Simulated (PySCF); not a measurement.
The PySCF input:
```python
from pyscf import gto, scf, dft

mol = gto.M(
    atom='''
O    -1.023474   -0.767312    0.272569
B     0.098409   -0.116900   -0.546063
O    -0.364237    1.243634   -0.166346
O     1.316382   -0.418056    0.159628
H    -1.844758   -0.284711    0.155023
H     0.050901    1.498333    0.666492
H     1.872445   -1.095252   -0.218010
''',
    basis='3-21g',
    charge=0,
    spin=2,
    verbose=4,
)

mf = dft.UKS(mol)
mf.xc = 'pbe0'
mf.kernel()
```

What HOMO energy does PBE0/3-21G run with PySCF give?

-4.35 eV

Give the <S^2> at the level PBE0/3-21G.

2.005

What nuclear repulsion energy does PBE0/3-21G give?

114.0359 Eh

Predict the Mulliken (on the basis functions themselves) charges in atom order from PBE0/3-21G.

O1 -0.45, B2 0.48, O3 -0.51, O4 -0.67, H5 0.38, H6 0.38, H7 0.37

Predict the dipole moment from PBE0/3-21G.

1.41 D

Give the total energy at the level PBE0/3-21G.

-250.5915 Eh

These values belong to a triplet of boric acid, B(OH)3, whose ground state is a closed-shell singlet. The HOMO is that of the majority spin. The SCF solution isn't shown to be the lowest triplet.
